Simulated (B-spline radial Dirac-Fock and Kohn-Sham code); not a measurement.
## Elastic electron scattering at 2 keV, Re to U

Method: relativistic (Dirac) partial waves in the static field of the Dirac-Fock atom with Furness-McCarthy exchange, without polarisation or absorption potentials. Computed with an atomic code on a B-spline grid. σ_tr1 and σ_tr2 weight the cross section with 1 − P₁ and 1 − P₂ of cos θ; "backward" is the share scattered beyond 90°.

| Z | element | σ (a₀²) | σ_tr1 (a₀²) | σ_tr2 (a₀²) | backward (%) | dσ/dΩ at 90° (a₀²/sr) |
| --- | --- | --- | --- | --- | --- | --- |
| 75 | Re | 7.27 | 1.24 | 1.16 | 7.3 | 0.0542 |
| 76 | Os | 7.19 | 1.25 | 1.16 | 7.5 | 0.0527 |
| 77 | Ir | 7.10 | 1.26 | 1.17 | 7.7 | 0.0510 |
| 78 | Pt | 6.65 | 1.27 | 1.18 | 8.3 | 0.0491 |
| 79 | Au | 6.55 | 1.29 | 1.19 | 8.6 | 0.0472 |
| 80 | Hg | 6.76 | 1.30 | 1.20 | 8.4 | 0.0454 |
| 81 | Tl | 7.35 | 1.31 | 1.21 | 7.8 | 0.0437 |
| 82 | Pb | 7.75 | 1.33 | 1.23 | 7.5 | 0.0418 |
| 83 | Bi | 8.05 | 1.34 | 1.25 | 7.3 | 0.0400 |
| 84 | Po | 8.27 | 1.35 | 1.27 | 7.2 | 0.0382 |
| 85 | At | 8.42 | 1.37 | 1.29 | 7.1 | 0.0363 |
| 86 | Rn | 8.52 | 1.38 | 1.31 | 7.1 | 0.0345 |
| 87 | Fr | 10.1 | 1.40 | 1.33 | 6.0 | 0.0330 |
| 88 | Ra | 11.2 | 1.41 | 1.36 | 5.4 | 0.0315 |
| 89 | Ac | 11.7 | 1.43 | 1.39 | 5.3 | 0.0300 |
| 90 | Th | 11.9 | 1.45 | 1.42 | 5.2 | 0.0286 |
| 91 | Pa | 11.3 | 1.46 | 1.42 | 5.5 | 0.0269 |
| 92 | U | 11.0 | 1.47 | 1.44 | 5.7 | 0.0255 |
